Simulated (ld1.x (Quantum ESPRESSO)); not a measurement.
**Building the TM potential for francium (PBE, scalar-relativistic).**

ld1.x (Quantum ESPRESSO) 7.5 was run on this input:

```
&input
   title='Fr', zed=87., rel=1, dft='PBE', iswitch=3,
   config='[Rn] 6d0 7s0.5 7p0.5',
   nld=3, rlderiv=3.80, eminld=-3.0, emaxld=5.0, deld=0.02
 /
 &inputp
   pseudotype=2, tm=.true., lloc=2,
   nlcc=.true.,
   file_pseudopw='Fr.UPF', file_wfcaegen='ae.wfc', file_wfcncgen='nc.wfc', file_beta='beta', file_chi='chi'
 /
3
7S  1  0   0.50   0.00  3.50  3.50  0.0
6P  2  1   6.00   0.00  2.75  2.75  0.0
6D  3  2   0.00   0.00  1.15  1.15  0.0
 &test
   configts(1)='6p6 6d0 7s0.5 7p0.5'
 /
```

Command:

```bash
ld1.x < Fr.in > Fr.out
```

Resulting log (shortened: banner, matrices, multipoles, cross overlaps and the repeated all-electron block are left out):

```
[... start of the log left out ...]
     s(6P/6P) =  1.000000  <r> =   2.2514  <r2> =    5.7510  r(max) =   1.9330
     s(6D/6D) =  1.000000  <r> =   6.5779  <r2> =   54.6629  r(max) =   4.0414
     s(7S/7S) =  1.000000  <r> =   5.4547  <r2> =   33.9989  r(max) =   4.4664
     s(7P/7P) =  1.000000  <r> =   8.3376  <r2> =   79.0808  r(max) =   7.0929

     ------------------------ End of All-electron run ------------------------

     --------------------- Generating NC pseudopotential ---------------------

      Generating local pot.: lloc=2, matching radius rcloc =   1.1500

      Computing core charge for nlcc:

       r > 1.56 : true rho core
       r < 1.56 : rho core = a sin(br)/r    a=   6.87  b=   1.68

      Integrated core pseudo-charge :   9.46

      Wfc   7S  rcut= 3.522  Using Troullier-Martins method

      Wfc   6P  rcut= 2.743  Using Troullier-Martins method

       Warning: n=3, l=1 expected 1 nodes, found 2
       Setting wfc to zero for this iteration
       (This warning will only be printed once per wavefunction)

     ------------------- End of pseudopotential generation -------------------

     Computing logarithmic derivative in   3.82042

 %%%%%%%%%%%%%%%%%%%%%%%%%%%%%%%%%%%%%%%%%%%%%%%%%%%%%%%%%%%%%%%%%%%%%%%%%%%%%%
     Error in routine run_pseudo (1):
     Errors in PS-KS equation
 %%%%%%%%%%%%%%%%%%%%%%%%%%%%%%%%%%%%%%%%%%%%%%%%%%%%%%%%%%%%%%%%%%%%%%%%%%%%%%

     stopping ...
```

The run stopped because the pseudo-atom solver did not find the valence states with the expected number of nodes, which is the usual sign of a ghost state.

The run took about 0.56 s on one core of a shared server CPU.
